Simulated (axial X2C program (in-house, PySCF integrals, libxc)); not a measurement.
# Ω levels of IRgI from open-shell CI on d9 s0 p(π)0

Computed with an axial X2C code built on PySCF integrals: two-component X2C with atomic mean-field Coulomb and Gaunt terms, basis I dyall-v3z, Rg dyall-v3z (cores contracted in-house). Orbitals come from Hartree–Fock averaged over the configuration Rg d9 s0 p(π)0; CI then distributes these electrons over the d, s, p(π) shells of Rg.

I–Rg–I held linear, both bonds 2.596 Å (near the minimum of the configuration average).

Active spinors (ω > 0):

```tsv
shell	ω	ε (eV)	character
d	3/2	-14.18	95% Rg d
d	1/2	-13.19	59% Rg d, 27% Rg s, 12% I p
d	5/2	-11.81	100% Rg d
d	1/2	-11.33	78% Rg d, 14% I p, 5% Rg s
d	3/2	-10.77	81% Rg d, 16% I p
s	1/2	3.08	80% Rg s, 8% I d, 7% Rg d
p(π)	1/2	0.85	79% Rg p, 8% I p, 8% I d
p(π)	3/2	1.45	91% Rg p
```

Lowest levels of this model:

```
  Ω  energy (cm⁻¹)    g∥  configuration
3/2              0  3.65        100% d9
5/2            907  6.00        100% d9
1/2           4740  0.79        100% d9
1/2          20375  1.24        100% d9
3/2          20489  2.39        100% d9
```

g∥ is the magnitude of 2⟨Lz + ge Sz⟩ for the +Ω component.

**Question.** From Ω and g∥ of the lowest level, whose 2⟨Lz + ge Sz⟩ is positive, find ⟨Sz⟩ and ⟨Lz⟩ (ge = 2.0023).

**Answer.** Ω = ⟨Lz⟩ + ⟨Sz⟩ = 3/2 and ⟨Lz⟩ + ge⟨Sz⟩ = 1.825, so ⟨Sz⟩ = 0.32 and ⟨Lz⟩ = 1.18.

Occupations of the active spinors in the lowest level by ω, shell by shell in order of energy: -5/2: 1.00; -3/2: 0.96 0.04 0.00; -1/2: 1.00 1.00 0.00 0.00; 1/2: 1.00 1.00 0.00 0.00; 3/2: 1.00 1.00 0.00; 5/2: 1.00. The leading determinant has weight 0.96 among 1420.

This point took 35 s on 1 thread of Arm Neoverse N1 (shared host).

Dynamic correlation is missing, so gaps between terms are too wide and other configurations may lie lower; the lowest level listed is that of this model, not necessarily the ground state. For d shells the ligand-field splittings (σ, π, δ) and their order can be off by a thousand cm⁻¹ or more. At most 4 roots were kept for each Ω > 0 (twice that for Ω = 0) within 3.2 eV of the lowest, so higher up levels can be missing between those listed; levels with Ω > 0 are doubly degenerate and listed once, Ω = 0 levels singly. The open spinors mix strongly with ligand orbitals, which this small active space describes poorly. Some active spinors are only partly of the character that their shell is named for, so the shell names and counts are nominal. States that fill the shells left empty in the average are placed too high. The molecule was held linear; bending was not examined.
